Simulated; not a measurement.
Species: At3+. Configuration: [Xe] 4f14 5d10 6p4 (not the ground configuration). Calculated with a radial shooting solver on a logarithmic mesh with Libxc functionals: Dirac Kohn-Sham, BLYP, spin-unpolarised, spherical densities, finite nucleus; open shells are shared between the two j in proportion to 2j + 1; Fermi nuclear charge, rms radius 5.5391 fm.

Normalised radial functions P(r) = r R(r) (large component), r in bohr:

```
   r/bohr * 5p1/2 (the largest magnitude, 1.2, reaches the edge; | marks zero)
 0.001951                             |*
 0.003053                             |*
 0.004779                             | *
  0.00748                             |  *
  0.01171                             |    *
  0.01832                             |      *
  0.02868                             |       *
  0.04489                             |    *
  0.07026                         *   |
     0.11                  *          |
   0.1721                            *|
   0.2694                             |               *
   0.4217                             |*
     0.66  *                          |
    1.033       *                     |
    1.617                        *    |
    2.531                             *
    3.961                             *
      6.2                             *
```

5p1/2: eigenvalue -171.96 eV, 3 radial nodes at r = 0.0598, 0.177, 0.430 bohr, <r> = 0.833 bohr, 90 % of the charge inside 1.19 bohr.

Time and hardware: the calculation behind this took 0.16 s on one thread (processor not recorded).
